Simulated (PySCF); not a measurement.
The aim was a calculation of HCu, charge +1, doublet, geometry from GFN2-xTB (such geometries of metal compounds can be far from the true shape) (the multiplicity is a formal guess) with PBE0/def2-TZVP run with PySCF.

Input for PySCF:
```python
from pyscf import gto, scf, dft

mol = gto.M(
    atom='''
Cu   -0.00000000   -0.00000000   -0.04926702
H     0.00000000    0.00000000    1.42874350
''',
    basis='def2-tzvp',
    charge=1,
    spin=1,
    verbose=3,
)

mf = dft.UKS(mol)
mf.xc = '0.25*HF + PBE, PBE'
mf.kernel()
```

It wrote (shortened):

```
converged SCF energy = -1656.99378286749  <S^2> = 0.76093262  2S+1 = 2.0109029
```

Why isn't this the intended calculation, and what should change?

The exchange weights add up to more than one. The run ends without an error, but with the wrong result: -1656.99378 Eh against -1640.49559 Eh for the correct input (-16.50 Eh). Signs: functional in use 0.25*HF + PBE, PBE in place of pbe0. Mend: '0.25*HF + 0.75*PBE, PBE'.
```diff
 mf = dft.UKS(mol)
-mf.xc = '0.25*HF + PBE, PBE'
+mf.xc = 'pbe0'
 mf.kernel()
```
